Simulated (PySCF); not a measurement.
Md: excitation energy

Md [Rn] 5f13 7s2 (2F) → Md [Rn] 5f12 6d1 7s2 (high-spin determinant), as a difference of total energies. Calculation: PySCF 2.14, in cc-pVDZ-X2C; the spin-free X2C one-electron Hamiltonian (Gaussian nucleus). Correlated levels: valence: [Xe] 4f14 5d10 frozen. The calculations carry no spin-orbit coupling.

```json
{"method": "UHF", "excitation energy (eV)": "3.114"}
{"method": "MP2 (valence)", "excitation energy (eV)": "5.875"}
{"method": "SCS-MP2 (valence)", "excitation energy (eV)": "5.599"}
{"method": "CCSD (valence)", "excitation energy (eV)": "4.859"}
{"method": "CCSD(T) (valence)", "excitation energy (eV)": "4.951"}
```

Q: How much does correlation contribute at CCSD(T) (valence)?

A: 4.951 − (3.114) = 1.837 eV, measured against UHF.

A first-order spin-orbit estimate (lowest level to lowest level, LS coupling) adds -0.405 eV.

One determinant can mix LS terms or lose the atom's symmetry, so its energy needn't be that of a pure term.
